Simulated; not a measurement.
Consider the ligand exchange at a B–C bond: `CSC(=N)BO` + `CC(=N)S` → `CC(=N)SBO` + `CSC=N`.

Isolated molecules relaxed with PBE0-D4/def2-TZVP; ΔE leaves out vibrations. CCSD(T)/CBS adds triple-zeta CCSD(T) − MP2 to the extrapolated MP2 energy (def2 sets, frozen cores). Functionals use def2-TZVPP. B3LYP here is the variant with VWN-RPA as its local correlation; programs differ in this. Each species was taken in one conformer, which may not be the lowest.

`CSC(=N)BO`:

```xyz
12

C     0.134   -1.667   -1.229
S     1.413   -0.633   -0.499
C     0.542    0.579    0.413
N     1.144    1.494    1.069
B    -1.054    0.673    0.522
O    -1.496    1.683    1.275
H    -0.503   -1.101   -1.907
H     0.671   -2.425   -1.801
H    -0.468   -2.160   -0.468
H     2.162    1.457    1.016
H    -1.837   -0.062    0.004
H    -0.709    2.162    1.605
```

`CC(=N)S`:

Z-matrix (Å, degrees):
```
C
C 1 1.494
H 1 1.093 2 110.6
H 1 1.093 2 110.6 3 -119.3
H 1 1.089 2 108.9 3 120.4
N 2 1.262 1 121.1 3 -120.4
S 2 1.781 1 116.7 3 59.5
H 6 1.019 2 112.9 1 -180.0
H 7 1.342 2 97.8 1 0.1
```

`CC(=N)SBO`:

Cartesian coordinates in Å:
```
C 1.206 0.942 -0.436
C -0.269 0.976 -0.646
N -0.808 1.912 -1.295
S -1.292 -0.337 0.033
B -0.222 -1.502 0.916
O -0.763 -2.584 1.517
H 1.450 0.958 0.628
H 1.638 1.813 -0.925
H 1.640 0.031 -0.855
H -1.820 1.812 -1.362
H 0.957 -1.357 0.992
H -1.718 -2.666 1.433
```

`CSC=N`:

Cartesian coordinates in Å:
```
C 0.365 1.289 -0.569
S 1.346 -0.104 -0.011
C 0.089 -1.185 0.505
N -1.144 -0.908 0.438
H 1.069 2.044 -0.918
H -0.233 1.680 0.253
H -0.295 0.984 -1.379
H 0.510 -2.121 0.889
H -1.707 -1.679 0.792
```

```tsv
level	ΔE (eV)
r2SCAN-D4	-0.59
PBE0-D4	-0.58
PBE0	-0.59
B3LYP	-0.56
HF/def2-TZVPP	-0.63
SCS-MP2/def2-QZVPP	-0.57
MP2/CBS(def2)	-0.60
CCSD/CBS(def2)	-0.56
```

(1) What does CCSD(T)/CBS give? (An estimate is asked.)

Largest T1 diagnostic among the species: 0.015.

Results:

(1) The calculation gave: -0.55 eV. The listed levels differ from it by -0.04, -0.03, -0.04, -0.01, -0.08, -0.02, -0.05, -0.01 eV.

In def2-TZVPP, CCSD(T) changes the Hartree–Fock value by +0.08 eV (the triples alone add +0.01 eV) and MP2 changes it by +0.04 eV.

CCSD(T)/CBS has its own doubt, a few kJ/mol and more with outer-core shells, so smaller differences from it don't rank the levels.

Wall-clock times of runs on species here (9 to 12 atoms): PBE0-D4/def2-TZVPP single point (4 runs), 1.2 to 3.8 s each; r2SCAN-D4/def2-TZVPP single point (4 runs), 1.9 to 6 s each; PBE0-D4/def2-TZVP relaxation (4 runs), 8 to 38 s each; MP2/def2-QZVPP single point (4 runs), 8 to 35 s each; PBE0-D4/def2-TZVP vibrational analysis (3 runs), 47 s to 3.8 min each; CCSD(T)/def2-TZVPP single point (4 runs), 23 s to 5.2 min each. They ran on 2 to 4 threads of various AMD EPYC, Arm Neoverse and Intel Xeon processors. The hosts were shared, so the times are rough. The program was a development build.
